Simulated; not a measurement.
Harmonic frequencies (cm⁻¹) at PBE0-D4/def2-TZVP from the program: 32, 44, 75, 109, 130, 166, 227, 350, 510, 541, 559, 618, 634, 648, 694, 768, 816, 828, 901, 911, 922, 927, 962, 1108, 1160, 1170, 1417, 2189, 2206, 2209, 2223, 2247, 2582, 2666, 3063, 3118.

Each molecule was computed in one conformer, which needn't be the lowest.

Task: Which molecule is it?
A. `[CH3][GaH][CH2]O`
B. `C=NBC`
C. `B[SiH2]CS[SiH3]`
D. `BOB[SiH3]`

Result: C.

Wall-clock times of runs on species here: PBE0-D4/def2-TZVP vibrational analysis (4 runs), 61 s to 3.7 min each. They ran on 2 to 4 threads of various Arm Neoverse and Intel Xeon processors. Shared hosts; development build.
